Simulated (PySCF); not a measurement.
## ²⁹Si chemical shifts

Averaged over atoms made equivalent by symmetry, fast rotation or ring inversion, relativity neglected, no solvent model, a single conformation. Geometry: GFN2-xTB; shieldings: GIAO PBE0/pcSseg-1; PySCF 2.14.0 with density-fitted response routines.

Shieldings were converted by a linear fit to measured shifts: ²⁹Si: δ = 279.94 − 0.822σ (rms 8.9 ppm, 72 shifts, 25.8 ppm with the 6 outliers that the fit left out vs TMS, solution or neat liquid). A few per cent of atoms miss by over 2 rms, more outside the fitted compound classes.

(1) Give the ²⁹Si shifts of `CC#C[Si@H](C)O[SiH2]C`, `CC(=O)[C@@H](C)C[SiH](F)F`, `C=C[C@@H]1C[Si@H](O)C[SiH2]1`, `CC#C[Si@@]1(C[SiH3])CCN1`.

(2) Match the shifts 2.6, -35.7, -61.5 ppm to `O=Cc1nccn1[SiH3]`, `O[SiH2]/C(=C/CF)CCF`, `C1C[C@@H]2[SiH2]O[SiH2][C@@H]2C1`.

Answers

(1) 
| compound | environment | δ (ppm) |
| --- | --- | --- |
| [CH3:1][C:2]#[C:3][Si@H:4]([CH3:5])[O:6][SiH2:7][CH3:8] | Si7: silicon bonded to C, O, 2 H | -26.0 |
| [CH3:1][C:2]#[C:3][Si@H:4]([CH3:5])[O:6][SiH2:7][CH3:8] | Si4: silicon bonded to 2 C, O, H | -38.1 |
| CC(=O)[C@@H](C)C[SiH](F)F | silicon bonded to C, 2 F, H | -27.9 |
| [CH2:1]=[CH:2][C@@H:3]1[CH2:4][Si@H:5]([OH:6])[CH2:7][SiH2:8]1 | Si5: silicon bonded to 2 C, O, H, in a 5-membered ring | 5.1 |
| [CH2:1]=[CH:2][C@@H:3]1[CH2:4][Si@H:5]([OH:6])[CH2:7][SiH2:8]1 | Si8: silicon bonded to 2 C, 2 H, in a 5-membered ring | -28.2 |
| [CH3:1][C:2]#[C:3][Si@@:4]1([CH2:5][SiH3:6])[CH2:7][CH2:8][NH:9]1 | Si4: silicon bonded to 3 C, N, in a 4-membered ring | -16.1 |
| [CH3:1][C:2]#[C:3][Si@@:4]1([CH2:5][SiH3:6])[CH2:7][CH2:8][NH:9]1 | Si6: silicon bonded to C, 3 H | -70.8 |

(2) 2.6: C1C[C@@H]2[SiH2]O[SiH2][C@@H]2C1 (silicon bonded to C, O, 2 H, in a 5-membered ring); -35.7: O[SiH2]/C(=C/CF)CCF (silicon bonded to C, O, 2 H); -61.5: O=Cc1nccn1[SiH3] (silicon bonded to N, 3 H).

Run times: 7 timed runs behind this (PBE0/pcSseg-1 NMR shielding; inputs of 14 to 22 atoms) needed 30 to 96 s of wall time each (median 55 s), on one thread of various Arm Neoverse processors (where recorded). Some hosts were shared with other jobs, which can slow a run.
